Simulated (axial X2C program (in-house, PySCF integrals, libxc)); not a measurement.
**AtC⁺: from the spin-free to the two-component result**

All values were computed with an in-house relativistic program for diatomic molecules. Spin-free means the one-electron spin-free X2C Hamiltonian; two-component (2c) means X2C with spin–orbit coupling and atomic mean-field two-electron Coulomb and Gaunt terms, so the difference of the two also holds small scalar two-electron terms. Basis: At dyall-cv3z [12s14p10d5f1g], C dyall-v3z [7s6p2d1f] (cores contracted in-house); Gaussian nuclei, density fitting, unrestricted open shells. Masses: At 209.987 u, C 12.000 u.

Spin-free state: M_S = 0, Λ = 0 (closed shell); fragments At+ + C.

| level | Re (Å) | ωe (cm⁻¹) | De (eV) | μ (D) |
| --- | --- | --- | --- | --- |
| PBE0 | 1.992 | 790.2 | 4.311 | 0.06 |
| TPSSh | 2.008 | 762.8 | 4.443 | 0.10 |

Dipoles are positive if C is the positive end and refer to the centre of mass.

Two-component determinant lowest at the distance of the search:

Ω = 0 (closed shell); fragments At+ + C.

```
level  Re (Å)  ωe (cm⁻¹)  μ (D)
 PBE0   2.022      725.0  -0.09
TPSSh   2.036      702.2  -0.01
```

Problem. From the two tables, how do the constants change at the PBE0 level (2c against spin-free)?

Solution. At the PBE0 level Re rises by 0.030 Å and ωe goes down by 65.2 cm⁻¹.

The state is a single determinant with fixed occupations, the lowest that a limited PBE0 search found. Closed shells are restricted here (equal orbitals for both partners); the stretched side of such a curve lies too high. Dissociation energies refer to the lowest single-determinant-based atoms at the same level and basis. De is not given where an atomic determinant may have missed its ground term or J level, or where the truncated virtual space spoils (T). Without a current term, density functionals place determinants with orbital angular momentum somewhat too high.

Timing: 4 timed runs behind this (inputs of 2 atoms) took 3.3 to 7.2 s of wall time each, on one thread (processor not recorded).
